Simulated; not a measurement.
Rn10+, configuration [Xe] 4f14 5d8 (the NIST ground configuration).

Method: Dirac Kohn-Sham, BLYP, spin-unpolarised, spherical densities, finite nucleus; open shells fill j = l - 1/2 first; Fermi nuclear charge, rms radius 5.6915 fm; computed with a radial shooting solver on a logarithmic mesh with Libxc functionals.

Energy parts (hartree):
part                       energy
total                 -23585.9344
kinetic                27943.7659
electron-nucleus      -59658.3908
Hartree                 8548.7969
exchange-correlation    -420.1064

Orbitals (lengths in bohr, moments of r in powers of bohr; r(90%) holds 90 % of the orbital's charge):
orbital,occ.,eigenvalue (hartree),<r>,r(90%),<r^4>,small-component weight
1s1/2,2,-3620.538,0.01505,0.0277,2.787e-07,1.09e-01
2s1/2,2,-663.3621,0.06253,0.0985,0.00003908,2.53e-02
2p1/2,2,-638.8504,0.05102,0.0857,0.00002274,2.55e-02
2p3/2,4,-537.7410,0.06045,0.0982,0.00003890,2.21e-02
3s1/2,2,-166.9070,0.1626,0.240,0.001400,8.61e-03
3p1/2,2,-155.6997,0.1532,0.231,0.001200,8.56e-03
3p3/2,4,-132.8285,0.1703,0.255,0.001779,7.57e-03
3d3/2,4,-114.4931,0.1475,0.229,0.001148,7.46e-03
3d5/2,6,-109.7031,0.1526,0.236,0.001289,7.20e-03
4s1/2,2,-44.02464,0.3564,0.511,0.02962,3.03e-03
4p1/2,2,-39.06799,0.3561,0.517,0.03072,2.94e-03
4p3/2,4,-33.31075,0.3912,0.566,0.04435,2.55e-03
4d3/2,4,-25.25303,0.3919,0.582,0.04894,2.35e-03
4d5/2,6,-24.17906,0.4028,0.598,0.05438,2.25e-03
4f5/2,6,-13.65689,0.4028,0.632,0.06825,1.91e-03
4f7/2,8,-13.39642,0.4085,0.640,0.07198,1.87e-03
5s1/2,2,-12.81116,0.7610,1.08,0.5880,9.07e-04
5p1/2,2,-10.98525,0.7980,1.14,0.7282,8.24e-04
5p3/2,4,-9.72503,0.8736,1.24,1.040,7.08e-04
5d3/2,4,-7.02278,0.9898,1.43,1.808,5.50e-04
5d5/2,4,-6.83355,1.015,1.47,1.992,5.27e-04

The highest occupied level is 5d5/2 at -185.95 eV. Summed over all electrons, <r^2> = 21.60 bohr^2, which gives a Langevin (diamagnetic) susceptibility term of -17.1 x 10^-6 cm^3/mol. The density falls to 0.001 e/bohr^3 at r = 2.33 bohr.

Run time: the calculation behind this needed 0.14 s of wall time on one thread (processor not recorded).
